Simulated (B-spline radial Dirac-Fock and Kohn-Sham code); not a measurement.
Core and valence levels of Np²¹⁺

System: Np²¹⁺ in the configuration [Xe] 4f14 5d4; nuclear rms radius 5.7436 fm (A = 237).

Level of theory: ΔSCF Dirac-Fock with Breit, self-energy and vacuum polarisation, finite nucleus, configuration average; a radial B-spline solver. The model has no electron correlation. Energies are counted from the vacuum level.

All terms are in eV, carry their sign (relaxation lowers the binding energy) and add up to the binding energy; ⟨r⟩ is the mean radius of the orbital in the initial state.

```
subshell  −ε (Koopmans)  relaxation    Gaunt  retardation      QED  binding energy  ⟨r⟩ (bohr)
      1s       120017.9      -94.55  -552.11        53.49  -266.12        119158.6       0.013
      2s        23084.6      -52.49   -67.58         5.27   -44.33         22925.4       0.056
   2p1/2        22258.8      -58.33  -113.73        10.78    -3.68               ?       0.045
   2p3/2        18214.7      -52.11   -71.76        17.16    -5.83         18102.2       0.055
      3s         6282.2      -25.78   -13.58         1.07   -10.45          6233.5       0.145
   3p1/2         5907.7      -27.35   -22.77         1.78    -1.18          5858.2       0.136
   3p3/2         4962.8      -24.03   -13.93         3.51    -1.57          4926.7       0.154
   3d3/2         4374.4      -27.65   -10.28         1.02     0.72          4338.2       0.133
   3d5/2         4185.1      -26.56    -7.26         1.12     0.25          4152.7       0.139
      4s         1995.4       -7.99    -3.30         0.28    -2.80          1981.5       0.313
   4p1/2         1824.6       -8.15    -5.53         0.43    -0.26          1811.1       0.312
   4p3/2         1572.2       -6.62    -3.12         0.88    -0.37          1563.0       0.346
   4d3/2         1299.2       -6.99    -1.87         0.17     0.21          1290.8       0.343
   4d5/2         1252.5       -6.54    -1.15         0.20     0.10          1245.1       0.353
   4f5/2          894.3       -7.33    -0.13        -0.06     0.19           887.0       0.339
   4f7/2          882.1       -7.09     0.20        -0.05     0.15           875.3       0.344
      5s          785.4       -1.16    -0.91         0.08    -0.76           782.6       0.635
   5p1/2          711.4       -1.14    -1.43         0.11    -0.06           708.8       0.652
   5p3/2          643.4       -0.87    -0.81         0.24    -0.09           641.9       0.712
      5d          529.5       -0.70    -0.31         0.05     0.04           528.6       0.776
```

Q: Which binding energy belongs in the row of 2p1/2?

A: 22093.8 eV, the sum of the terms in that row (to rounding).

For the deepest level, K (1s), the Breit terms make up -0.418 % of the binding energy, QED -0.223 % and orbital relaxation -0.079 %.

Spin-orbit splittings: 2p 3991.6 eV, 3p 931.5 eV, 3d 185.5 eV, 4p 248.0 eV, 4d 45.69 eV, 4f 11.70 eV, 5p 66.92 eV.

Going to the tabulated ground configuration of the next ion removes an electron from O4,5 (5d), computed at 528.6 eV. NIST lists 535 ± 4 eV as the ionisation energy of this species (theoretical), +6.43 eV from the computed value. Where a p, d or f shell is open in either ion the computed value averages over both j values and all terms, while the table refers to the lowest levels; that difference holds spin-orbit splitting (largest in heavy or highly charged ions), term energies where several electrons share open shells, and correlation, and it can reach 10 % or more.
